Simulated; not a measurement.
Computed with an electronic-structure code on PBE0-D4/def2-TZVP structures; ΔE is electronic, products minus reactants. CBS: MP2 limit from def2 TZ/QZ plus the TZ coupled-cluster correction, frozen cores. Functionals use def2-TZVPP. B3LYP here is the variant with VWN-RPA as its local correlation; programs differ in this. Each species was taken in one conformer, which may not be the lowest.

`N[SiH2]C(N)[SiH3]` + `N[SiH](F)S` → `N[SiH2]S[SiH](N)F` + `NC[SiH3]`  (ligand exchange at the Si–C bond)

(1) Is it downhill or uphill in electronic energy at CCSD(T)/CBS, and by how much? (Best estimate.)

(2) What do these levels give: B2PLYP, B3LYP, CCSD(T)/def2-TZVPP, MP2/def2-QZVPP, SCS-MP2/def2-QZVPP, MP2/CBS(def2)? (Best estimate.)

Largest T1 diagnostic among the species: 0.011.

Results:

(1) The program gave: Downhill: ΔE = -76.5 kJ/mol.

(2) The calculation gave: B2PLYP -75.9, B3LYP -73.7, CCSD(T)/def2-TZVPP -74.9, MP2/def2-QZVPP -79.9, SCS-MP2/def2-QZVPP -78.1, MP2/CBS(def2) -80.8 kJ/mol.

From PBE to PBE0 (25 % exact exchange), in def2-TZVPP and without D4, ΔE moves by −3.1 kJ/mol. The D4 term adds −4.5 kJ/mol with B3LYP and −2.5 kJ/mol with PBE0; it sums over pairs of atoms, weighted by their polarisabilities, and B3LYP, whose exchange is more repulsive, gets the larger term.

Wall times of runs on species here (8 to 15 atoms): PBE0-D4/def2-TZVPP single point (4 runs), 1.6 to 8.5 s each on 2 threads, plus one NVIDIA H100 GPU for 2 of the runs; PBE0-D4/def2-TZVP vibrational analysis (2 runs), 81 to 95 s each on 2 threads. They ran on AMD EPYC 7R13 or Arm Neoverse V2. The hosts and some GPUs were shared with other jobs. The program was a development build.
